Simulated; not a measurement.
## Cost against result

The pair of CO₂ (SMILES O=C=O, atoms 1–3) and GeH₄ (SMILES [GeH4], atoms 4–8), both closed shells, in one local arrangement (a lower one may exist), relaxed at PBE0-D4/def2-TZVP:

| atom | x (Å) | y (Å) | z (Å) |
| --- | --- | --- | --- |
| O1 | 0.4533 | -0.9625 | -2.0123 |
| C2 | -0.2067 | -0.0942 | -2.3993 |
| O3 | -0.8656 | 0.7734 | -2.7868 |
| Ge4 | 0.1270 | 0.0534 | 1.4417 |
| H5 | -0.1412 | 0.6836 | 2.8148 |
| H6 | 0.2485 | -1.4682 | 1.5831 |
| H7 | 1.4254 | 0.6256 | 0.8581 |
| H8 | -1.0406 | 0.3888 | 0.5006 |

Interaction energies are counterpoise-corrected; the time is that of the whole pair.

Computed with an electronic-structure code (basis: as named in each row); correlated methods freeze the cores. Filled d shells of the heavier atoms are correlated. The def2 sets are not built for correlating such inner shells, so the correlated values are less sure here. B3LYP uses VWN-RPA correlation. Extrapolation: Hartree–Fock as exp(−7.88 √X), correlation as X^−2.97.

Times are rough, for one single point on 4 threads of a shared host (Arm Neoverse V1).

The estimate by CCSD(T) at an estimated basis limit (MP2 extrapolated from triple and quadruple zeta, plus CCSD(T) − MP2 in triple zeta) is -1.03 kcal/mol.

| method | basis | time (s) | interaction energy (kcal/mol) | method less estimate |
| --- | --- | --- | --- | --- |
| HF | STO-3G | under 1 | 0.50 | 1.53 |
| SPW92 | def2-SVP | under 1 | -1.29 | -0.27 |
| PBE-D4 | STO-3G | under 1 | -0.53 | 0.50 |
| PBE-D4 | def2-SVP | under 1 | -1.02 | 0.01 |
| B3LYP-D4 | 6-31G | under 1 | -0.83 | 0.20 |
| PBE0-D4 | def2-SVP | under 1 | -0.94 | 0.09 |
| revPBE-D4 | def2-TZVPPD | 2 | -0.75 | 0.28 |
| BLYP-D4 | def2-TZVPPD | 2 | -0.75 | 0.28 |
| PBE-D4 | def2-TZVPPD | 2 | -1.07 | -0.04 |
| B3LYP-D4 | def2-TZVPPD | 3 | -0.90 | 0.13 |
| HSE06-D4 | def2-TZVPPD | 3 | -0.98 | 0.04 |
| PBE0-D4 | def2-TZVPPD | 3 | -0.98 | 0.05 |
| wB97M-V | def2-SVP | 3 | -0.87 | 0.15 |
| CCSD(T) | def2-SVP | 4 | -0.18 | 0.85 |
| r2SCAN-D4 | def2-TZVPPD | 4 | -0.98 | 0.05 |
| B2PLYP | def2-TZVPPD | 5 | -0.18 | 0.84 |
| wB97X-V | def2-TZVPPD | 6 | -1.02 | 0.01 |
| B97M-V | def2-TZVPPD | 8 | -0.94 | 0.09 |
| wB97M-V | def2-TZVPPD | 8 | -0.99 | 0.03 |
| MP2 | def2-QZVPPD | 16 | -0.97 | 0.06 |
| CCSD(T) | def2-TZVPPD | 160 | -0.83 | 0.20 |

T1 diagnostic: at most 0.019.
